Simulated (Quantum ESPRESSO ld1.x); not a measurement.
Input (ld1.x (Quantum ESPRESSO 7.5)):

```
 &input
    zed=47.0,
    iswitch=1,
    rel=1,
    dft='PZ',
    config='[Ne] 3s2 3p4',
    verbosity='high',
    prefix='ld1',
    max_out_wfc=37,
    file_charge='ld1.rho',
 /
```

Command: `OMP_NUM_THREADS=1 ld1.x < ld1.in > ld1.out`

It prints:

```
     Program LD1 v.7.5 starts

     --------------------------- All-electron run ----------------------------

     scalar relativistic calculation

     atomic number is 47.00
     dft =PZ   lsd =0 sic =0 latt =0  beta=0.20 tr2=1.0E-14
     Exchange-correlation= PZ
                           (   1   1   0   0   0   0   0)
     mesh =2057 r(mesh) =  99.27089 a.u. xmin = -8.00 dx = 0.00800
     1 Ry =  13.60569312 eV, c = 137.03599908

     n l     nl                  e(Ry)          e(Ha)          e(eV)
     1 0     1S 1( 2.00)   -1979.044858565    -989.522429283 -26926.2770223
     2 0     2S 1( 2.00)    -389.626773421    -194.813386710  -5301.1423117
     2 1     2P 1( 6.00)    -362.565695287    -181.282847643  -4932.9575870
     3 0     3S 1( 2.00)    -146.050728887     -73.025364443  -1987.1213976
     3 1     3P 1( 4.00)    -137.436789248     -68.718394624  -1869.9227783

     final scf error:  9.9E-15 reached in  15 iterations

     Etot =   -9180.523267 Ry,   -4590.261634 Ha, -124907.382285 eV

     Ekin =    9588.347813 Ry,    4794.173906 Ha,  130456.117896 eV
     Encl =  -20073.048286 Ry,  -10036.524143 Ha, -273107.735028 eV
     Eh   =    1485.396261 Ry,     742.698130 Ha,   20209.845693 eV
     Exc  =    -181.219055 Ry,     -90.609527 Ha,   -2465.610846 eV

     normalization and overlap integrals

     s(1S/1S) =  1.000000  <r> =   0.0311  <r2> =    0.0013  r(max) =   0.0201
     s(1S/2S) = -0.011643
     s(1S/3S) = -0.005436
     s(2S/2S) =  1.000000  <r> =   0.1335  <r2> =    0.0210  r(max) =   0.1133
     s(2S/3S) = -0.003338
     s(2P/2P) =  1.000000  <r> =   0.1162  <r2> =    0.0164  r(max) =   0.0905
     s(2P/3P) = -0.002762
     s(3S/3S) =  1.000000  <r> =   0.3300  <r2> =    0.1238  r(max) =   0.3103
     s(3P/3P) =  1.000000  <r> =   0.3205  <r2> =    0.1184  r(max) =   0.2982

     ------------------------ End of All-electron run ------------------------
```

Run on one thread of a shared host, so times are rough (Intel(R) Xeon(R) Processor @ 2.60GHz): 0.36 s of CPU time, 1.3 s wall, 15 iterations on 2057 mesh points.
